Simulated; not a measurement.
Results of a calculation; reference values are marked as such.
I IV, 50 electrons, occupied as [Kr] 4d10 5s1 5p2 5d1 (not the ground configuration). Level of theory: scalar-relativistic Kohn-Sham, r2SCAN, spin-polarised, spherical densities, finite nucleus; open shells are filled with parallel spins first (spin-orbit coupling, left out, can overturn this in heavy ions); meta-GGA in the generalised Kohn-Sham scheme; Fermi nuclear charge, rms radius 4.75 fm (a radial shooting solver on a logarithmic mesh with Libxc functionals).

Normalised radial functions P(r) = r R(r), r in bohr:

r           5s up    5p up  5p down
0.002271   0.0504   0.0020   0.0020
0.002623   0.0564   0.0025   0.0025
0.003029   0.0629   0.0032   0.0033
0.003498   0.0699   0.0042   0.0042
0.00404    0.0773   0.0054   0.0054
0.004703   0.0854   0.0070   0.0070
0.005432   0.0933   0.0090   0.0090
0.006273   0.1011   0.0115   0.0115
0.007245   0.1085   0.0147   0.0147
0.008367   0.1152   0.0187   0.0188
0.009662   0.1206   0.0236   0.0238
0.01116    0.1242   0.0298   0.0300
0.01299    0.1250   0.0379   0.0381
0.015      0.1222   0.0472   0.0475
0.01733    0.1149   0.0584   0.0587
0.02001    0.1022   0.0714   0.0718
0.02311    0.0832   0.0864   0.0869
0.02669    0.0574   0.1031   0.1036
0.03082    0.0245   0.1209   0.1216
0.03588   -0.0170   0.1400   0.1408
0.04144   -0.0611   0.1569   0.1578
0.04786   -0.1067   0.1705   0.1714
0.05527   -0.1495   0.1782   0.1791
0.06383   -0.1834   0.1768   0.1777
0.07372   -0.2018   0.1630   0.1638
0.08514   -0.1976   0.1339   0.1345
0.09911   -0.1628   0.0846   0.0850
0.1145    -0.0993   0.0213   0.0212
0.1322    -0.0096  -0.0543  -0.0547
0.1527     0.0954  -0.1338  -0.1347
0.1763     0.1977  -0.2051  -0.2063
0.2036     0.2741  -0.2530  -0.2543
0.2352     0.3009  -0.2625  -0.2636
0.2738     0.2565  -0.2187  -0.2192
0.3162     0.1421  -0.1242  -0.1238
0.3651    -0.0261   0.0115   0.0131
0.4217    -0.2137   0.1659   0.1682
0.487     -0.3729   0.3060   0.3086
0.5624    -0.4546   0.3956   0.3971
0.6495    -0.4245   0.4049   0.4042
0.7562    -0.2632   0.3124   0.3076
0.8733    -0.0142   0.1363   0.1267
1.009      0.2768  -0.0964  -0.1103
1.165      0.5519  -0.3467  -0.3595
1.345      0.7606  -0.5733  -0.5763
1.553      0.8675  -0.7376  -0.7295
1.794      0.8616  -0.8122  -0.7984
2.089      0.7509  -0.7879  -0.7758
2.412      0.5830  -0.6814  -0.6760
2.786      0.3995  -0.5253  -0.5292
3.217      0.2390  -0.3586  -0.3719
3.715      0.1226  -0.2140  -0.2329
4.291      0.0530  -0.1102  -0.1285
4.955      0.0190  -0.0481  -0.0616
5.769      0.0051  -0.0164  -0.0238
6.662      0.0011  -0.0048  -0.0080
7.694      0.0002  -0.0011  -0.0022
8.886      0.0000  -0.0002  -0.0005

5s up: eigenvalue -51.160 eV, 4 radial nodes at r = 0.0338, 0.134, 0.358, 0.880 bohr, <r> = 1.82 bohr, 90 % of the charge inside 2.60 bohr. 5p up: eigenvalue -38.344 eV, 3 radial nodes at r = 0.119, 0.361, 0.953 bohr, <r> = 2.07 bohr, 90 % of the charge inside 2.97 bohr. 5p down (empty): eigenvalue -32.384 eV, 3 radial nodes at r = 0.119, 0.361, 0.946 bohr, <r> = 2.09 bohr, 90 % of the charge inside 3.04 bohr.

Time and hardware: the calculation behind this needed 0.23 s on one thread (processor not recorded).
